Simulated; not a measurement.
Reaction (formal hydrolysis of the Al–Si bond): `[CH3][Al]([NH2])[SiH2]F` + H₂O → `[CH3][Al]([NH2])[OH]` + `F[SiH3]`

Gas-phase electronic energies from the program, PBE0-D4/def2-TZVP geometries. CCSD(T)/CBS adds triple-zeta CCSD(T) − MP2 to the extrapolated MP2 energy (def2 sets, frozen cores). This one scheme is used for every species. Functionals use def2-TZVPP. Each species was taken in one conformer, which may not be the lowest.

Problem. Is it downhill or uphill in electronic energy at CCSD(T)/CBS, and by how much? (Estimate.)

Solution. The calculation gave: Downhill: ΔE = -1.47 eV.

Problem. What do these levels give: B2PLYP, HF/def2-TZVPP, SCS-MP2/def2-TZVPP, CCSD/def2-TZVPP, CCSD(T)/def2-TZVPP, MP2/CBS(def2)? (An estimate is asked.)

Solution. The program gave: B2PLYP -1.56, HF/def2-TZVPP -1.68, SCS-MP2/def2-TZVPP -1.61, CCSD/def2-TZVPP -1.52, CCSD(T)/def2-TZVPP -1.49, MP2/CBS(def2) -1.57 eV.

Largest T1 diagnostic among the species: 0.012.

From PBE to PBE0 (25 % exact exchange), in def2-TZVPP and without D4, ΔE moves by −0.06 eV. The D4 term adds +0.04 eV with B3LYP and +0.03 eV with PBE0; it sums over pairs of atoms, weighted by their polarisabilities, and B3LYP, whose exchange is more repulsive, gets the larger term.

B3LYP here is the variant with VWN-RPA as its local correlation; programs differ in this.

Wall-clock times of runs on species here (3 to 12 atoms): PBE0-D4/def2-TZVPP single point (4 runs), 0.2 to 2.9 s each; CCSD(T)/def2-TZVPP single point (4 runs), 0.3 s to 2.8 min each. They ran on 2 to 4 threads of Arm Neoverse V2 (where recorded). Some hosts were shared, so the times are rough. The program was a development build.
